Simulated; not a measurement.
Family: H-ended zinc-blende III-V and SiC nanodots of 14 atoms. Gas-phase values, no solvent. Each species was relaxed from one start; no search for lower structures was made at this level. In the def2 sets, heavy atoms carry core potentials.

Calculation: PBE-D3(BJ)/def2-SVP.

| species | vertical ionisation energy (Delta-SCF) (eV) | HOMO–LUMO gap (eV) | HOMO (eV) |
|---|---|---|---|
| GaP (Ga7P7H20 nanodot) | [?] | 3.78 | -5.77 |
| InP (In7P7H20 nanodot) | 7.42 | 3.47 | -5.63 |
| InSb (In7Sb7H20 nanodot) | 7.23 | 2.90 | [?] |
| BP | [?] | 3.98 | -5.75 |
| AlN (Al7N7H20 nanodot) | 7.64 | 4.84 | -5.77 |
| InN | 7.51 | [?] | -5.52 |

Problem. Some entries are withheld; supply them.

Solution. 
- GaP (Ga7P7H20 nanodot), vertical ionisation energy (Delta-SCF) (eV): 7.67
- InSb (In7Sb7H20 nanodot), HOMO (eV): -5.64
- BP, vertical ionisation energy (Delta-SCF) (eV): 7.89
- InN, HOMO–LUMO gap (eV): 3.49
